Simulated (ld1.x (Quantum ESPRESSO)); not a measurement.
## Ge (Z = 32): PAW pseudisation with PBE, scalar-relativistic reference atom.

germanium, PAW, made with ld1.x (Quantum ESPRESSO) 7.5 (PBE, scalar-relativistic). Core [Ar], reference 3d10 4s2 4p1.5 (charge +0.5). Waves: 4s (bound): rcut 1.20, rcutus 1.40 bohr; 4s channel at 2.35 Ry: rcut 1.20, rcutus 1.40 bohr; 4p (bound): rcut 1.90, rcutus 2.30 bohr; 4p channel at -0.2 Ry: rcut 1.90, rcutus 2.30 bohr; 3d (bound): rcut 0.75, rcutus 0.90 bohr; 3d channel at -0.65 Ry: rcut 0.75, rcutus 0.90 bohr. Local part: all-electron potential smoothed inside 0.75 bohr (lloc = -1). Core correction: Bessel-smoothed model core inside 0.60 bohr. Augmentation charge: BG, radius 0.75 bohr.

All-electron outer shells of the reference configuration (PBE, scalar-relativistic, ld1.x):

| shell | level (eV) | outermost node (bohr) | outermost maximum (bohr) |
| --- | --- | --- | --- |
| 3p | -119.86 | 0.23 | 0.54 |
| 3d | -33.54 | – | 0.50 |
| 4s | -15.60 | 0.77 | 1.73 |
| 4p | -7.38 | 0.82 | 2.14 |

**Question.** Is a potential produced?

**Answer.** No. ld1.x (Quantum ESPRESSO) 7.5 stopped with "run_pseudo: Errors in PS-KS equation": the pseudo-atom solver did not find the valence states with the expected number of nodes, which is the usual sign of a ghost state. Before that it printed "Warning: n=1, l=0 expected 0 nodes, found 1".

The calculation behind this lasted 2.6 s of wall time on one thread (processor not recorded).
